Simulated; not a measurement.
Isolated molecules relaxed with PBE0-D4/def2-TZVP; ΔE leaves out vibrations. CCSD(T)/CBS adds triple-zeta CCSD(T) − MP2 to the extrapolated MP2 energy (def2 sets, frozen cores). This one scheme is used for every species. Functionals use def2-TZVPP. B3LYP here is the variant with VWN-RPA as its local correlation; programs differ in this. One conformer a species, not always the lowest.

Consider the formal exchange of groups at a B–Si bond: `N=CB[SiH3]` + `FCCCl` → `N=CBCCF` + `[SiH3]Cl`.

CCSD(T)/CBS gives -1.93 eV.

**Question.** Another level gave -2.02 eV. Which?
A. PBE/def2-TZVPP
B. MP2/def2-TZVPP
C. B3LYP-D4/def2-TZVPP
D. B2PLYP/def2-TZVPP

**Answer.** B. MP2/def2-TZVPP -2.02, B2PLYP -1.93, PBE -1.76, B3LYP-D4 -1.88 eV.

Largest T1 diagnostic among the species: 0.013.

From PBE to PBE0 (25 % exact exchange), in def2-TZVPP and without D4, ΔE moves by −0.08 eV.

CCSD(T)/CBS has its own doubt, a few kJ/mol and more with outer-core shells, so smaller differences from it don't rank the levels.

Wall-clock times of runs on species here: PBE0-D4/def2-TZVP vibrational analysis (3 runs), 13 s to 5.5 min each. They ran on 2 to 4 threads of Arm Neoverse N1 or Intel Xeon Platinum 8375C (where recorded). Some shared hosts; development build.
